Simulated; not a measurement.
Ac63+, configuration [Ar] 3d8 (the NIST ground configuration). Calculated with a radial shooting solver on a logarithmic mesh with Libxc functionals: non-relativistic Kohn-Sham, LDA (Slater exchange, Perdew-Wang correlation), spin-unpolarised, spherical densities, point nucleus; relativity is left out, which matters for an element this heavy.

Unscreened Slater integrals over Kohn-Sham orbitals (cm^-1). Empty in this configuration: 4s.

integral     value
F0(3d,3d)  1416300
F2(3d,3d)   734420
F4(3d,3d)   475610
F0(3d,3p)  1288700
F2(3d,3p)   614710
G1(3d,3p)   631660
G3(3d,3p)   428900
F0(3d,3s)  1242700
G2(3d,3s)   444150
F0(3d,2p)  1784300
F2(3d,2p)   565370
G1(3d,2p)   539790
G3(3d,2p)   312600
F0(3d,4s)   768570
G2(3d,4s)    69927
F0(3p,3p)  1214400
F2(3p,3p)   612400
F0(3p,3s)  1176500
G1(3p,3s)   748880
F0(3p,2p)  1602700
F2(3p,2p)   410510
G0(3p,2p)   159100
G2(3p,2p)   177360
F0(3p,4s)   748960
G1(3p,4s)    79286
F0(3s,3s)  1145900
F0(3s,2p)  1503700
G1(3s,2p)   153280
F0(3s,4s)   739990
G0(3s,4s)    59614
F0(2p,2p)  3336500
F2(2p,2p)  1601600
F0(2p,4s)   856760
G1(2p,4s)    48349
F0(4s,4s)   608120

Derived for the open shells (J is the average intra-shell exchange parameter used in DFT+U). 3d: Racah B = F2/49 - 5 F4/441 = 9596 cm^-1, C = 35 F4/441 = 37750 cm^-1, C/B = 3.93, F4/F2 = 0.648, J = (F2 + F4)/14 = 86430 cm^-1.

The calculation behind this took 0.08 s on one thread (processor not recorded).
